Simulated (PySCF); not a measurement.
Electron correlation in Pu(82+) (plutonium, charge +82)

[Ne] 3s2, closed-shell 1S. Computed with PySCF 2.14 in an even-tempered Gaussian basis (16 s from 31 bohr⁻², ratio 2.5; 10 p from 40 bohr⁻², ratio 2.5; 4 d from 140 bohr⁻², ratio 2.7; 4 f from 220 bohr⁻², ratio 2.7), with the non-relativistic Hamiltonian (point nucleus). Frozen: 1s2; 10 electrons correlated; the 17 highest virtual orbitals of each spin left out.

```csv
level,correlation energy (mhartree)
CCSD,-672.14
(T),-1.76
CCSD(T),-673.90
```

Diagnostics: T1 = 0.00013, D1 = 0.0004, largest double amplitude 0.086.

A non-relativistic calculation at this Z misses sizeable relativistic shifts.

Cost of the coupled-cluster step: roughly 4 core-seconds, for 10 correlated electrons.

Iterations:

```
CC2 = 0
CCSD nocc = 5, nmo = 76
frozen orbitals [0, 77, 78, 79, 80, 81, 82, 83, 84, 85, 86, 87, 88, 89, 90, 91, 92, 93]
max_cycle = 100
direct = 0
conv_tol = 1e-08
conv_tol_normt = 1e-06
diis_space = 8
diis_start_cycle = 0
Init t2, MP2 energy = -17681.4146594121  E_corr(MP2) -0.567105609675873
Init E_corr(CCSD) = -0.56710560967588
cycle = 1  E_corr(CCSD) = -0.63561739069527  dE = -0.068511781  norm(t1,t2) = 0.0331442
cycle = 2  E_corr(CCSD) = -0.65935711654813  dE = -0.0237397259  norm(t1,t2) = 0.0117126
cycle = 3  E_corr(CCSD) = -0.672164045090059  dE = -0.0128069285  norm(t1,t2) = 0.00411631
cycle = 4  E_corr(CCSD) = -0.67213636650643  dE = 2.76785836e-05  norm(t1,t2) = 8.67265e-06
cycle = 5  E_corr(CCSD) = -0.67213872823294  dE = -2.36172651e-06  norm(t1,t2) = 1.28234e-06
cycle = 6  E_corr(CCSD) = -0.672139370991412  dE = -6.42758472e-07  norm(t1,t2) = 5.46508e-07
cycle = 7  E_corr(CCSD) = -0.672139670244498  dE = -2.99253086e-07  norm(t1,t2) = 3.46253e-07
cycle = 8  E_corr(CCSD) = -0.672139843104675  dE = -1.72860177e-07  norm(t1,t2) = 2.53021e-07
cycle = 9  E_corr(CCSD) = -0.672139955606842  dE = -1.12502167e-07  norm(t1,t2) = 1.99167e-07
cycle = 10  E_corr(CCSD) = -0.672140491176975  dE = -5.35570132e-07  norm(t1,t2) = 1.64118e-07
cycle = 11  E_corr(CCSD) = -0.672140482728461  dE = 8.44851389e-09  norm(t1,t2) = 2.75813e-09
CCSD converged
E(CCSD) = -17681.5196942852  E_corr = -0.6721404827284607
CCSD(T) correction = -0.00176024490166013
```

At this charge a non-relativistic calculation is a model, useful for the Z dependence of the correlation energy.
